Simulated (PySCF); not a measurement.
Order these species by their calculated properties.

Each SMILES stands for a single optimised conformer of the isolated species (atoms past krypton carry core potentials, spin–orbit coupling is left out). Electronic properties by PySCF.

The conformers computed, where there is a choice (atom-mapped SMILES and torsion angles):
- `[CH3:1][S@:2](=[O:3])[c:4]1[cH:5][cH:6][cH:7][cH:8][cH:9]1`: C1–S2–C4–C5 -79°
- `[CH3:1][CH2:2][C:3](=[O:4])[NH:5][CH2:6][C:7]([F:8])([F:9])[F:10]`: C1–C2–C3–O4 15°, C2–C3–N5–C6 176°, C3–N5–C6–C7 -108°, N5–C6–C7–F8 -178°
- `[F:1][CH:2]([F:3])[O:4][CH:5]([SiH3:6])[SiH3:7]`: F1–C2–O4–C5 -73°, C2–O4–C5–Si6 -169°
- `[CH3:1][SiH2:2]/[CH:3]=[CH:4]\[SiH2:5][PH2:6]`: C1–Si2–C3–C4 -106°, C3–C4–Si5–P6 61°, H–P6–Si5–C4 165°, H–P6–Si5–C4 71°
- `[CH3:1][CH2:2][CH:3]([OH:4])[CH2:5][CH3:6]`: C1–C2–C3–O4 -57°, C2–C3–C5–C6 -177°, H–O4–C3–C2 -62°
- `[CH3:1][CH2:2][CH2:3][C@@H:4]([CH3:5])[OH:6]`: C1–C2–C3–C4 180°, C2–C3–C4–C5 178°, H–O6–C4–C3 176°
- `[SH:1][Si:2]([Br:3])([Br:4])[Br:5]`: H–S1–Si2–Br3 58°
- `[CH3:1][CH2:2][S:3][CH2:4][CH2:5][CH:6]([F:7])[F:8]`: C1–C2–S3–C4 -74°, C2–S3–C4–C5 165°, S3–C4–C5–C6 -69°, C4–C5–C6–F7 -62°
- `[CH2:1]=[C:2]([CH3:3])[SiH2:4][PH:5][SiH3:6]`: C1–C2–Si4–P5 118°, C2–Si4–P5–Si6 -58°

Question: Rank by lowest singlet excitation, lowest first (TDDFT CAM-B3LYP/def2-SVPD at PBE0-D3(BJ)/def2-SVP geometries).
A. `CCC(O)CC`
B. `C[S@](=O)c1ccccc1`
C. `CCC[C@@H](C)O`
D. `C[SiH2]/C=C\[SiH2]P`
E. `CCC(=O)NCC(F)(F)F`
F. `FC(F)OC([SiH3])[SiH3]`

Answer: B (5.28 eV), D (5.66 eV), E (5.81 eV), C (6.99 eV), A (7.13 eV), F (7.45 eV).

Question: Rank by static isotropic polarisability, lowest first (CAM-B3LYP/def2-SVPD at PBE0-D3(BJ)/def2-SVP geometries).
A. `C(CCSCC)(F)F`
B. `FC(F)OC([SiH3])[SiH3]`
C. `CCC(=O)NCC(F)(F)F`
D. `C[S@](=O)c1ccccc1`
E. `CCC[C@@H](C)O`
F. `C=C(C)[SiH2]P[SiH3]`
G. `[O]=[W](=[O])([F])[F]`
H. `S[Si](Br)(Br)Br`

Answer: G (41.2 au), E (68.7 au), C (74.6 au), A (84.8 au), B (86.6 au), D (105.3 au), H (108.6 au), F (120.5 au).

Question: Rank by HOMO–LUMO gap, lowest first (CAM-B3LYP/def2-SVPD at PBE0-D3(BJ)/def2-SVP geometries).
A. `c1cccc(c1)[NH3+]`
B. `CCC[C@@H](C)O`
C. `CCC(=O)NCC(F)(F)F`
D. `C[SiH2]/C=C\[SiH2]P`

Answer: D (8.57 eV), A (9.06 eV), C (10.21 eV), B (10.51 eV).

Question: Rank by lowest triplet excitation (Tamm–Dancoff), lowest first (TDA CAM-B3LYP/def2-SVPD at PBE0-D3(BJ)/def2-SVP geometries).
A. `FC(F)OC([SiH3])[SiH3]`
B. `CCC(O)CC`
C. `[NH3+]c1ccccc1`
D. `C[SiH2]/C=C\[SiH2]P`

Answer: D (3.86 eV), C (4.11 eV), B (6.84 eV), A (7.10 eV).

Question: Rank by smallest rotational constant, highest first (PBE0-D3(BJ)/def2-SVP).
A. `[O]=[W](=[O])([F])[F]`
B. `[H][Sb]([H])[O]C`
C. `CCC(=O)NCC(F)(F)F`
D. `CCC(O)CC`
E. `[NH3+]c1ccccc1`

Answer: A (3.075 GHz), B (3.003 GHz), E (1.724 GHz), D (1.661 GHz), C (0.602 GHz).

By how much do the two ends of that ranking differ?

By 2.473 GHz, between `[O]=[W](=[O])([F])[F]` and `CCC(=O)NCC(F)(F)F`.

Question: Rank by vertical ionisation energy, highest first (ΔSCF CAM-B3LYP/def2-SVPD at PBE0-D3(BJ)/def2-SVP geometries).
A. `C[SiH2]/C=C\[SiH2]P`
B. `[O]=[W](=[O])([F])[F]`
C. `C[S@](=O)C1=CC=CC=C1`
D. `C=C(C)[SiH2]P[SiH3]`
E. `CCC[C@@H](C)O`
F. `CCC(O)CC`

Answer: B (12.37 eV), E (10.28 eV), F (10.17 eV), A (9.33 eV), D (9.05 eV), C (8.75 eV).

Give the two extremes of that set in kJ/mol.

`C[S@](=O)c1ccccc1`: 844 kJ/mol; `[O]=[W](=[O])([F])[F]`: 1194 kJ/mol.

Wall time of the runs with 5 to 18 atoms in the input: PBE0-D3(BJ)/def2-SVP geometry optimisation (5 runs), 13 s to 2 min each; TDDFT CAM-B3LYP/def2-SVPD (11 runs), 52 s to 7.1 min each. They ran on one thread of Intel Xeon 6975P-C or Intel Xeon Platinum 8488C (where recorded). This isn't a like-for-like benchmark. Some hosts were shared with other jobs.
